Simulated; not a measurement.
Someone proposes this structure and relaxes it. Se2Br2, start arrangement: cis-bent.

```xyz
4

Se    -1.0440     0.0000    -1.2000
Se    -1.0440     0.0000     1.2000
Br     1.0440     0.0000    -2.4000
Br     1.0440     0.0000     2.4000
```
Charge 0, spin multiplicity 1.

Calculation: PBE-D3(BJ)/def2-TZVP, restricted as run.

After 7 energy evaluations the energy has fallen by 0.397 eV and the network of the start is kept, and the end is a cis-bent chain Br–Se–Se–Br. The end point (C2v): first-order saddle, 91i cm⁻¹. The lowest imaginary mode moves mainly Se1, Se2, Br3, Br4. The symmetry of the start probably held the run here.
Pushed off the saddle, the structure relaxes by a further 0.79 eV and now the bonds are those of the previous point: a twisted (dihedral 88°) chain Br–Se–Se–Br (now against before: Se–Se 2.24 against 2.48 Å; Br–Se 2.39 against 2.31 Å; Br–Se–Se–Br torsions 88° against 0°). The end point (C2): minimum.

Final geometry:
```xyz
4

Se    -0.8189     0.5243    -0.9900
Se    -0.8189    -0.5243     0.9900
Br     0.8189    -0.5038    -2.4023
Br     0.8189     0.5038     2.4023
```

Bonds are judged by distance (1.2 times the sum of covalent radii, 1.32 for bridging hydrogen, 1.5 where pieces are held stiffly; atoms across a flat four-ring of two O, N, S or halogen bridges, and doubly bridged s-block atoms, are not joined).
